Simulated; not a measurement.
Reactions of CH$_{5}$FGeO, SMILES `[CH3][GeH]([OH])[F]`.

Gas-phase electronic energies from the program, PBE0-D4/def2-TZVP geometries. CBS: MP2 limit from def2 TZ/QZ plus the TZ coupled-cluster correction, frozen cores. This one scheme is used for every species, atoms too. DFT in def2-TZVPP. No spin–orbit coupling; open shells (•) take unrestricted orbitals. Spin–orbit coupling would lower the free atoms: a little for F. def2 core potentials past Kr. For Ge, Te outer-core shells are correlated without core-valence functions, so the limit isn't a true one: a few kJ/mol of doubt a bond, and 10 to 20 or more in all where bonds break to atoms. Scalar relativity is left out up to krypton. One conformer a species, not always the lowest.

| reaction | CCSD(T)/CBS(def2) (eV) |
| --- | --- |
| `[CH3][GeH]([OH])[F]` → `[CH3][Ge][F]` + H₂O | ? |
| `[CH3][GeH]([OH])[F]` + `NC1C[SiH2]1` → `CNC1C[SiH2]1` + `[OH][GeH2][F]` | 0.78 |
| `[CH3][GeH]([OH])[F]` + CH₃OH → `C[O][GeH]([OH])[F]` + CH₄ | -0.53 |
| `[CH3][GeH]([OH])[F]` + H₂Te → `[CH3][GeH]([OH])[TeH]` + H–F | ? |
| `[CH3][GeH]([OH])[F]` + `CCO` → `CC[O][GeH]([CH3])[F]` + H₂O | -0.07 |
| `[CH3][GeH]([OH])[F]` → CH₄ + `[OH][Ge][F]` | 0.28 |
| `[CH3][GeH]([OH])[F]` → H–F + `[CH3][Ge][OH]` | 1.84 |
| `[CH3][GeH]([OH])[F]` → F• + `[CH3][GeH][OH]`• | ? |
| `[CH3][GeH]([OH])[F]` + `BO` → `[CH3][GeH]([OH])[BH]O` + H–F | 1.04 |
| `[CH3][GeH]([OH])[F]` + `NC(O)(O)F` → `[NH2][GeH]([OH])[F]` + `CC(O)(O)F` | -0.27 |

Fill in the missing values. (Best estimate.)

The calculation gave: `[CH3][GeH]([OH])[F]` → `[CH3][Ge][F]` + H₂O: +1.57 eV; `[CH3][GeH]([OH])[F]` + H₂Te → `[CH3][GeH]([OH])[TeH]` + H–F: +0.02 eV; `[CH3][GeH]([OH])[F]` → F• + `[CH3][GeH][OH]`•: +6.00 eV.

Largest T1 diagnostic: 0.015, for `[OH][Ge][F]`.

Wall-clock times of runs on species here (2 to 15 atoms): PBE0-D4/def2-TZVPP single point (22 runs), 0.15 to 4.4 s each on 2 to 4 threads, plus one NVIDIA H100 GPU for one of the runs; PBE0-D4/def2-TZVP vibrational analysis (17 runs), 0.8 s to 3.7 min each on 2 to 4 threads. They ran on various AMD EPYC and Arm Neoverse processors (where recorded). Some hosts and some GPUs were shared with other jobs. The program was a development build.
